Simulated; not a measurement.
Task: Species: neutral moscovium. Configuration: [Rn] 5f14 6d10 7s2 7p3 (a chosen configuration; the ground configuration is not known). Calculated with a radial shooting solver on a logarithmic mesh with Libxc functionals: scalar-relativistic Kohn-Sham, PBE, spin-polarised, spherical densities, point nucleus; open shells are filled with parallel spins first (spin-orbit coupling, left out, can overturn this in heavy ions); hard spherical wall at 10 bohr. Some entries of the table are withheld. Estimate them.

| orbital | occ. | eigenvalue (hartree) | <1/r> (bohr^-1) |
|---|---|---|---|
| 1s up | 1 | -7687.957 | 209.5 |
| 1s down | 1 | -7687.957 | 209.5 |
| 2s up | 1 | -1588.442 | 49.10 |
| 2s down | 1 | -1588.442 | 49.10 |
| 2p up | 3 | -1154.160 | 32.56 |
| 2p down | 3 | -1154.159 | 32.56 |
| 3s up | 1 | -428.2853 | 17.17 |
| 3s down | 1 | -428.2849 | 17.17 |
| 3p up | 3 | -313.2337 | 12.76 |
| 3p down | 3 | -313.2333 | 12.76 |
| 3d up | 5 | -250.1942 | 11.41 |
| 3d down | 5 | -250.1938 | 11.41 |
| 4s up | 1 | -124.1893 | 7.433 |
| 4s down | 1 | -124.1887 | 7.433 |
| 4p up | 3 | -87.16056 | 5.821 |
| 4p down | 3 | -87.15997 | 5.821 |
| 4d up | 5 | -63.20948 | 5.188 |
| 4d down | 5 | -63.20887 | 5.188 |
| 4f up | 7 | -41.48562 | 4.817 |
| 4f down | 7 | -41.48504 | 4.817 |
| 5s up | 1 | -33.27269 | 3.516 |
| 5s down | 1 | -33.27158 | 3.516 |
| 5p up | 3 | -20.91122 | 2.796 |
| 5p down | 3 | -20.91023 | 2.796 |
| 5d up | 5 | -12.09550 | 2.393 |
| 5d down | 5 | -12.09422 | 2.393 |
| 6s up | 1 | -6.58159 | 1.623 |
| 6s down | 1 | -6.57861 | 1.623 |
| 5f up | 7 | -4.09425 | 1.972 |
| 5f down | 7 | -4.09246 | 1.972 |
| 6p up | 3 | -3.14015 | 1.228 |
| 6p down | 3 | -3.13769 | 1.229 |
| 6d up | 5 | -0.79067 | 0.8761 |
| 6d down | 5 | -0.77789 | 0.8851 |
| 7s up | 1 | -0.70276 | (1) |
| 7s down | 1 | -0.66312 | (2) |
| 7p up | 3 | -0.17375 | 0.3866 |
| 7p down | 0 | -0.11050 | 0.3887 |
| 7d up | 0 | 0.05738 | 0.2084 |
| 7d down | 0 | 0.11523 | 0.2038 |
| 6f up | 0 | 0.15408 | 0.1769 |
| 6f down | 0 | 0.21001 | 0.1734 |

Result: 
(1) 7s up <1/r> (bohr^-1): 0.6271
(2) 7s down <1/r> (bohr^-1): 0.6395

The run behind this took 0.56 s (wall time) on one thread of Arm Neoverse N1. The host was shared with other jobs, which can slow a run.
